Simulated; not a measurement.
A set of 12 reactions (redistribution), with CCSD(T)/CBS values in kJ/mol:

```csv
reaction,ΔE
`CC[SiH]` + `CB[SiH]([SiH3])Cl` → `CC[Si]C` + `B[SiH]([SiH3])Cl`,11.3
`F[SiH2]S[SiH2]Cl` + `B[SiH2][SiH3]` → `B[SiH2][SiH2]Cl` + `F[SiH2]S[SiH3]`,16.9
`B[SiH](C)C` + `[SiH3][BH][GaH2]` → `B[SiH](C)B[SiH3]` + `[CH3][GaH2]`,11.7
`C[Se]C(O)O` + `[SiH3]N[SiH2]S` → `C[Se][SiH2]S` + `OC(O)N[SiH3]`,-5.2
`FBCF` + `BB(N)O` → `OB(F)CF` + `BBN`,-51.4
`B[SiH](C)C` + `OC(O)[O][GeH3]` → `BOC(O)O` + `C[SiH](C)[GeH3]`,-157.5
`O[Si](O)(Cl)[SiH](Cl)Cl` + `CC[O][InH2]` → `O[Si](O)(Cl)[SiH2]Cl` + `CC[O][InH][Cl]`,-37.6
`N[Si](O)(O)[TeH]` + `[CH3][In]([OH])[F]` → `[CH3][In]([F])[TeH]` + `N[Si](O)(O)O`,-157.0
`[CH3][AlH][CH2]CCl` + `CCB(F)F` → `[F][AlH][CH2]CCl` + `CCB(C)F`,-45.3
`BC[SiH3]` + `C#C[SiH](F)CF` → `BC[SiH2]CF` + `C#C[SiH2]F`,1.5
`B/C=C(/N)F` + `[SiH3][CH2][GaH2]` → `B[CH2][GaH2]` + `N/C(F)=C/[SiH3]`,19.6
`F[SiH2]S[SiH2]Cl` + `C=C[Si](N)(Cl)OC` → `C=C[SiH](F)S[SiH2]Cl` + `CO[SiH](N)Cl`,-3.5
```

Isolated molecules relaxed with PBE0-D4/def2-TZVP; ΔE leaves out vibrations. CCSD(T)/CBS is the MP2 limit (def2-TZVPP, def2-QZVPP) plus CCSD(T) − MP2 in def2-TZVPP, frozen cores. This one scheme is used for every species. Double bonds are as drawn, so ΔE can hold a change between cis and trans. Functionals use def2-TZVPP. B3LYP here is the variant with VWN-RPA as its local correlation; programs differ in this. def2 core potentials past Kr. For Ga, Ge, In, Se, Te outer-core shells are correlated without core-valence functions, which leaves a few kJ/mol of doubt a bond. Scalar relativity is left out up to krypton. Each species was taken in one conformer, which may not be the lowest. Close contacts that the SMILES don't draw, and that count in the energies: Cl···B 2.28 Å in `B[SiH2][SiH2]Cl`.

**Question.** Give the mean, mean absolute and largest difference (level minus CCSD(T)/CBS, kJ/mol) for: PBE0-D4, B3LYP-D4, ωB97M-V, B2PLYP, PBE, B3LYP, HF/def2-TZVPP, MP2/def2-TZVPP, CCSD/def2-TZVPP, CCSD(T)/def2-TZVPP, HF/def2-QZVPP, MP2/def2-QZVPP, SCS-MP2/def2-QZVPP, HF/CBS(def2). (An estimate is asked.)

**Answer.** Computed: 
| level | mean | mean absolute | largest |
| --- | --- | --- | --- |
| PBE0-D4 | -0.2 | 4.6 | -8.9 |
| B3LYP-D4 | 1.0 | 2.3 | 5.5 |
| ωB97M-V | 0.5 | 2.7 | 6.7 |
| B2PLYP | 0.6 | 1.7 | 3.9 |
| PBE | 0.6 | 5.4 | 12.3 |
| B3LYP | 0.9 | 2.8 | 6.2 |
| HF/def2-TZVPP | 1.9 | 10.1 | -30.8 |
| MP2/def2-TZVPP | -0.2 | 1.3 | -3.8 |
| CCSD/def2-TZVPP | 0.7 | 2.5 | -8.6 |
| CCSD(T)/def2-TZVPP | 0.4 | 1.4 | 4.1 |
| HF/def2-QZVPP | 2.0 | 9.8 | 31.1 |
| MP2/def2-QZVPP | -0.4 | 1.4 | -3.7 |
| SCS-MP2/def2-QZVPP | 0.9 | 1.7 | 5.6 |
| HF/CBS(def2) | 2.1 | 9.7 | 31.1 |

The largest T1 diagnostic in the set is 0.016, for `CC[O][InH2]` (customary mark 0.02).

CCSD(T)/CBS is a level of theory with its own doubt, and the functionals carry their triple-zeta basis error, so these figures describe this set and don't rank the functionals.

Wall-clock times of runs on species here (7 to 15 atoms): PBE0-D4/def2-TZVPP single point (46 runs), 0.95 to 13 s each on 2 to 4 threads, plus one NVIDIA H100 GPU for 5 of the runs; B97M-V/def2-TZVPP single point (30 runs), 2.1 to 18 s each on 2 to 4 threads; CCSD(T)/def2-QZVPP single point (2 runs), 8.5 to 13 s each on one NVIDIA H100 GPU, with 2 threads; MP2/def2-QZVPP single point (44 runs), 3 to 40 s each on 2 to 4 threads, plus one NVIDIA H100 GPU for 7 of the runs; PBE0-D4/def2-TZVP relaxation (46 runs), 9.5 s to 2 min each on 2 to 4 threads, plus one NVIDIA H100 GPU for 6 of the runs; PBE0-D4/def2-TZVP vibrational analysis (30 runs), 43 s to 8.5 min each on 2 to 4 threads. They ran on various AMD EPYC, Arm Neoverse and Intel Xeon processors (where recorded). Some hosts and some GPUs were shared with other jobs. The program was a development build.
